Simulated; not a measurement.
All-electron atom: Am XVI in [Hg]. Method: Dirac Kohn-Sham, BLYP, spin-unpolarised, spherical densities, finite nucleus; Fermi nuclear charge, rms radius 5.9048 fm; computed with a radial shooting solver on a logarithmic mesh with Libxc functionals.

Unscreened Slater integrals over Kohn-Sham orbitals (hartree). Large and small components are both included.

integral           value
F0(6s1/2,6s1/2)  0.75818
F0(6s1/2,5d5/2)  0.87016
G2(6s1/2,5d5/2)  0.15967
F0(6s1/2,5d3/2)  0.87585
G2(6s1/2,5d3/2)  0.14553
F0(6s1/2,5p3/2)  0.89098
G1(6s1/2,5p3/2)  0.10044
F0(5d5/2,5d5/2)   1.1336
F2(5d5/2,5d5/2)  0.60405
F4(5d5/2,5d5/2)  0.41496
F0(5d5/2,5d3/2)   1.1490
F2(5d5/2,5d3/2)  0.61120
G2(5d5/2,5d3/2)  0.60906
G4(5d5/2,5d3/2)  0.41848
F0(5d5/2,5p3/2)   1.1906
F2(5d5/2,5p3/2)  0.63069
G1(5d5/2,5p3/2)  0.79538
G3(5d5/2,5p3/2)  0.50500
F0(5d3/2,5d3/2)   1.1655
F2(5d3/2,5d3/2)  0.62012
F0(5d3/2,5p3/2)   1.2094
F2(5d3/2,5p3/2)  0.64387
G1(5d3/2,5p3/2)  0.81737
G3(5d3/2,5p3/2)  0.51959
F0(5p3/2,5p3/2)   1.2603
F2(5p3/2,5p3/2)  0.68021

The run behind this needed 0.17 s (wall time) on one thread (processor not recorded).
